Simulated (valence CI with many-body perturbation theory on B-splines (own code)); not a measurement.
Values are calculated unless marked as measured or tabulated.
Ladder of approximations for Lr⁷²⁺

Method: valence CI with perturbative core correlation (CI+MBPT): three valence electrons over a frozen Dirac-Fock core [Ar] 3d10, radial functions for each j: 11 s, 11 p, 9 d, 7 f, 5 g, 2 h, 1 i, with the one-electron correlation potential Σ1 (screened to all orders), the two-electron term Σ2, the three-electron term Σ3, Breit, model QED; selected single and double excitations, second order for the rest (own B-spline code, finite nucleus).

The last digits are not significant, and no measured levels were compared; by estimate large intervals hold to a few tenths of a per cent, small ones and those within an open d or f shell to about a per cent.

Each rung adds one term. CI alone is the Dirac-Coulomb CI over the frozen core; QED comes last and gives the full result, which names the levels. Energies are above (4s^2 4p1/2) J=1/2 on the same rung, in × 10³ cm⁻¹.

Levels are named by their leading jj configuration (3d3/2^4 stands for four electrons in 3d with j = 3/2), which in mixed levels can hold well under half, so a name can repeat and another be missing. Letters in brackets count levels of one name in rising energy.

```
                     Level  CI alone     Σ1     Σ2     Σ3   Breit     QED    Full
        (4s 4p1/2^2) J=1/2    1479.6  -2.02  -0.60  +0.08  +35.44  -37.09  1475.4
        (4s^2 4p3/2) J=3/2    4814.7  +5.60  +2.44  +0.03  -51.18   +0.84  4772.4
(4s 4p1/2 4p3/2) J=3/2 [a]    6100.1  +3.55  +7.11  +0.24  -16.52  -35.95  6058.5
    (4s 4p1/2 4p3/2) J=5/2    6221.2  +3.58  +4.07  +0.18  -18.95  -35.91  6174.2
(4s 4p1/2 4p3/2) J=3/2 [b]    6370.3  +3.52  -0.65  +0.07  -19.00  -34.87  6319.4
    (4s 4p1/2 4p3/2) J=1/2    6395.6  +3.60  -4.15  +0.08  -16.55  -36.02  6342.6
        (4s^2 4d3/2) J=3/2    7034.8  +2.18  -6.54  +0.03  -53.77  -11.31  6965.4
     (4p1/2^2 4p3/2) J=3/2    7842.1  +1.50  -2.30  +0.19  +15.84  -71.38  7785.9
        (4s^2 4d5/2) J=5/2    7940.9  +4.14  -4.37  +0.05  -69.69   -8.21  7862.8
(4s 4p1/2 4d3/2) J=3/2 [a]    8200.5  +0.04  +5.07  +0.29  -19.60  -47.30  8139.1
    (4s 4p1/2 4d3/2) J=5/2    8317.2  +0.05  +2.65  +0.21  -22.32  -46.88  8250.9
    (4s 4p1/2 4d3/2) J=1/2    8491.0  +0.07  -5.77  +0.08  -19.73  -46.89  8418.8
(4s 4p1/2 4d3/2) J=3/2 [b]    8527.3  +0.15  -6.25  +0.03  -19.65  -47.64  8453.9
(4s 4p1/2 4d5/2) J=5/2 [a]    9240.7  +2.09  +0.39  +0.21  -34.94  -44.84  9163.6
    (4s 4p1/2 4d5/2) J=7/2    9337.1  +2.14  -1.72  +0.21  -38.36  -44.55  9254.8
(4s 4p1/2 4d5/2) J=5/2 [b]    9411.2  +2.11  -2.83   0.00  -35.96  -44.86  9329.6
    (4s 4p1/2 4d5/2) J=3/2    9430.8  +2.10  -5.05  +0.07  -33.65  -45.33  9349.0
     (4p1/2^2 4d3/2) J=3/2    9897.3  -1.96  -1.82  +0.19  +15.32  -83.70  9825.3
        (4s^2 4f5/2) J=5/2     10159  +3.38  -4.19  -0.24  -77.17  -10.54   10070
        (4s^2 4f7/2) J=7/2     10464  +4.91  -4.52  -0.30  -86.72   -9.73   10367
     (4p1/2^2 4d5/2) J=5/2     10920  +0.25  -5.83  +0.23   -3.45  -79.18   10832
        (4s 4p3/2^2) J=5/2     10978  +9.05  +7.08  +0.19  -66.95  -36.86   10890
        (4s 4p3/2^2) J=1/2     11199  +9.19  +2.21  +0.03  -66.94  -35.04   11109
        (4s 4p3/2^2) J=3/2     11240  +9.12  -2.48  +0.06  -67.93  -35.14   11144
(4s 4p1/2 4f5/2) J=5/2 [a]     11446  +1.34  +0.20  -0.29  -42.45  -47.24   11357
    (4s 4p1/2 4f5/2) J=7/2     11546  +1.37  -2.62  -0.13  -45.10  -47.25   11452
(4s 4p1/2 4f5/2) J=5/2 [b]     11605  +1.40  -2.92  -0.54  -42.69  -47.17   11513
    (4s 4p1/2 4f5/2) J=3/2     11612  +1.44  -4.20  -0.17  -41.57  -47.11   11520
(4s 4p1/2 4f7/2) J=7/2 [a]     11771  +2.88  +0.57  -0.40  -51.93  -46.19   11676
    (4s 4p1/2 4f7/2) J=9/2     11874  +2.91  -2.51  -0.19  -55.42  -46.21   11773
(4s 4p1/2 4f7/2) J=7/2 [b]     11904  +2.89  -2.53  -0.65  -53.25  -46.27   11804
```

The middle columns are the shifts that each term adds.

(1) How does the ionisation energy move along the ladder, and which term matters most?

Answers

(1) CI alone 6037.7, + Σ1 6040.2, + Σ2 6040.5, + Σ3 6040.4, + Breit 6028.5, + QED 6027.5 eV. The largest step is Breit, -11.9 eV. NIST lists 6030 ± 70 eV (theoretical).

The run behind this took 1.9 min (wall time) on one thread of Arm Neoverse V1. The host was shared with other jobs, which can slow a run.
